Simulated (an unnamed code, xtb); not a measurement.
Species: CBrF2, net charge 0, doublet state. It need not be the lowest isomer of its formula. SMILES: F[C](F)Br

Atoms: C1, F2, F3, Br4. Bonds: C1-F2, C1-F3, C1-Br4.

Optimised bond lengths (Å) and angles (degrees) at several levels: GFN-FF with xtb; GFN1-xTB with xtb; GFN2-xTB with xtb; B3LYP-D3(BJ)/def2-TZVP with the unnamed code.

| coordinate | GFN-FF | GFN1-xTB | GFN2-xTB | B3LYP-D3(BJ)/def2-TZVP |
|---|---|---|---|---|
| C1-F2 | 1.275 | 1.317 | 1.325 | (withheld) |
| C1-Br4 | 1.880 | 1.885 | 1.868 | (withheld) |
| F2-C1-F3 | 123.4 | 110.0 | 110.2 | (withheld) |
| F2-C1-Br4 | 118.2 | 115.3 | 115.4 | (withheld) |

**Question.** Complete the blanks.

**Answer.** 
- C1-F2, B3LYP-D3(BJ)/def2-TZVP: 1.321
- C1-Br4, B3LYP-D3(BJ)/def2-TZVP: 1.918
- F2-C1-F3, B3LYP-D3(BJ)/def2-TZVP: 110.1
- F2-C1-Br4, B3LYP-D3(BJ)/def2-TZVP: 114.1
